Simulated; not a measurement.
Species: In+. Configuration: [Kr] 4d10 5s2. Calculated with a radial shooting solver on a logarithmic mesh with Libxc functionals: Dirac Kohn-Sham, BLYP, spin-unpolarised, spherical densities, point nucleus; speed of light set to 13703.6 atomic units (100 times the physical value, a model run).

Unscreened Slater integrals over Kohn-Sham orbitals (hartree). Large and small components are both included.

| integral | value |
|---|---|
| F0(5s1/2,5s1/2) | 0.34949 |
| F0(5s1/2,4d5/2) | 0.43222 |
| G2(5s1/2,4d5/2) | 0.055464 |
| F0(5s1/2,4d3/2) | 0.43222 |
| G2(5s1/2,4d3/2) | 0.055464 |
| F0(5s1/2,4p3/2) | 0.44284 |
| G1(5s1/2,4p3/2) | 0.025384 |
| F0(4d5/2,4d5/2) | 0.77773 |
| F2(4d5/2,4d5/2) | 0.38658 |
| F4(4d5/2,4d5/2) | 0.25300 |
| F0(4d5/2,4d3/2) | 0.77773 |
| F2(4d5/2,4d3/2) | 0.38658 |
| G2(4d5/2,4d3/2) | 0.38658 |
| G4(4d5/2,4d3/2) | 0.25300 |
| F0(4d5/2,4p3/2) | 0.85677 |
| F2(4d5/2,4p3/2) | 0.42693 |
| G1(4d5/2,4p3/2) | 0.54156 |
| G3(4d5/2,4p3/2) | 0.33199 |
| F0(4d3/2,4d3/2) | 0.77774 |
| F2(4d3/2,4d3/2) | 0.38658 |
| F0(4d3/2,4p3/2) | 0.85677 |
| F2(4d3/2,4p3/2) | 0.42693 |
| G1(4d3/2,4p3/2) | 0.54156 |
| G3(4d3/2,4p3/2) | 0.33199 |
| F0(4p3/2,4p3/2) | 0.96253 |
| F2(4p3/2,4p3/2) | 0.50445 |

Timing: the run behind this took 0.15 s of wall time on one thread (processor not recorded).
